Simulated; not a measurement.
`[Cl][GeH]([Cl])[SeH]` + `C[SiH2]N` → `C[SiH](N)[SeH]` + `[Cl][GeH2][Cl]`  (formal exchange of groups at the Se–Ge bond)

Isolated molecules relaxed with PBE0-D4/def2-TZVP; ΔE leaves out vibrations. CBS: MP2 limit from def2 TZ/QZ plus the TZ coupled-cluster correction, frozen cores. DFT in def2-TZVPP. B3LYP here is the variant with VWN-RPA as its local correlation; programs differ in this. For Ge, Se outer-core shells are correlated without core-valence functions, which leaves a few kJ/mol of doubt a bond. Scalar relativity is left out up to krypton. Each species was taken in one conformer, which may not be the lowest.

```
             level  ΔE (kJ/mol)  difference from CCSD(T)/CBS
            PBE-D4        -12.1                          3.3
         r2SCAN-D4        -14.2                          1.2
           PBE0-D4        -14.5                          0.9
           ωB97X-V        -14.9                          0.5
           ωB97M-V        -14.8                          0.6
            B2PLYP        -11.0                          4.4
               PBE        -11.8                          3.6
              PBE0        -14.3                          1.1
             B3LYP         -9.9                          5.5
SCS-MP2/def2-TZVPP        -11.3                          4.1
   CCSD/def2-TZVPP        -13.6                          1.8
CCSD(T)/def2-TZVPP        -12.8                          2.6
     HF/def2-QZVPP        -14.4                          1.0
SCS-MP2/def2-QZVPP        -13.3                          2.1
      HF/CBS(def2)        -14.5                          0.9
    CCSD/CBS(def2)        -16.2                         -0.8
       CCSD(T)/CBS        -15.4                            0
```

Largest T1 diagnostic among the species: 0.009.

CCSD(T)/CBS has its own doubt, a few kJ/mol and more with outer-core shells, so smaller differences from it don't rank the levels.

Wall-clock times of runs on species here (5 to 11 atoms): PBE-D4/def2-TZVPP single point (4 runs), 1.9 to 2.6 s each; r2SCAN-D4/def2-TZVPP single point (4 runs), 4 to 5.5 s each; wB97X-V/def2-TZVPP single point (4 runs), 6 to 8.5 s each; wB97M-V/def2-TZVPP single point (4 runs), 8.5 to 13 s each; PBE0-D4/def2-TZVP relaxation (4 runs), 11 to 32 s each; PBE0-D4/def2-TZVP vibrational analysis (3 runs), 29 s to 2.1 min each. They ran on 2 to 4 threads of Arm Neoverse V2 (where recorded). Some hosts were shared, and the program was a development build.
